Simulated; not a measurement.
Reactions of `[SeH]C1CO1`.

Computed with an electronic-structure code on PBE0-D4/def2-TZVP structures; ΔE is electronic, products minus reactants. CCSD(T)/CBS is the MP2 limit (def2-TZVPP, def2-QZVPP) plus CCSD(T) − MP2 in def2-TZVPP, frozen cores. This one scheme is used for every species. DFT in def2-TZVPP. Elements past krypton have def2 core potentials. For Br, I, Se outer-core shells are correlated without core-valence functions, which leaves a few kJ/mol of doubt a bond. Scalar relativity is left out up to krypton. One conformer a species, not always the lowest.

```
                                                          reaction  MP2/CBS(def2) (eV)  ωB97X-V (eV)  B2PLYP (eV)  CCSD(T)/CBS(def2) (eV)
                              `[SeH]C1CO1` + H–F → `FC1CO1` + H₂Se                0.27         -0.05         0.01                    0.14
                               `[SeH]C1CO1` + HI → `IC1CO1` + H₂Se               -0.07          0.00        -0.03                   -0.05
`[SeH]C1CO1` + `F[SiH](F)[SeH]` → `F[Si](F)([SeH])[SeH]` + `C1CO1`               -1.17         -1.11        -1.09                   -1.14
                     `[SeH]C1CO1` + `BBCC` → `CCB[SeH]` + `BC1CO1`               -1.74         -1.54        -1.63                   -1.66
     `[SeH]C1CO1` + `NC([SiH3])=S` → `NC(=S)[SeH]` + `[SiH3]C1CO1`               -0.14         -0.08        -0.09                   -0.08
         `[SeH]C1CO1` + `Cl[SiH2]Br` → `Cl[SiH2][SeH]` + `BrC1CO1`                0.40          0.38         0.38                    0.39
                                `[SeH]C1CO1` + H₂ → H₂Se + `C1CO1`               -0.58         -0.68        -0.70                   -0.66
         `[SeH]C1CO1` + `C=CC=[Se]` → `C=CC(=[Se])[SeH]` + `C1CO1`               -0.39         -0.24        -0.30                   -0.29
                           `[SeH]C1CO1` + PH₃ → `P[SeH]` + `C1CO1`               -0.64         -0.60        -0.62                   -0.63
                     `[SeH]C1CO1` + `BC=C` → `C=CB[SeH]` + `C1CO1`               -1.45         -1.37        -1.41                   -1.44
```

Largest T1 diagnostic: 0.018, for `C=CC=[Se]`.

Wall times of runs on species here (2 to 12 atoms): PBE0-D4/def2-TZVPP single point (25 runs), 0.05 to 4.6 s each on 2 to 4 threads; CCSD(T)/def2-QZVPP single point (5 runs), 0.15 to 10 s each on 2 threads; wB97X-V/def2-TZVPP single point (25 runs), 0.15 to 12 s each on 2 to 4 threads; MP2/def2-QZVPP single point (20 runs), 7 to 48 s each on 2 to 4 threads; CCSD(T)/def2-TZVPP single point (25 runs), 0.1 s to 4.1 min each on 2 to 4 threads; PBE0-D4/def2-TZVP vibrational analysis (24 runs), 0.15 s to 3.8 min each on 2 to 4 threads. They ran on various AMD EPYC, Arm Neoverse and Intel Xeon processors (where recorded). Some hosts were shared, and the program was a development build.
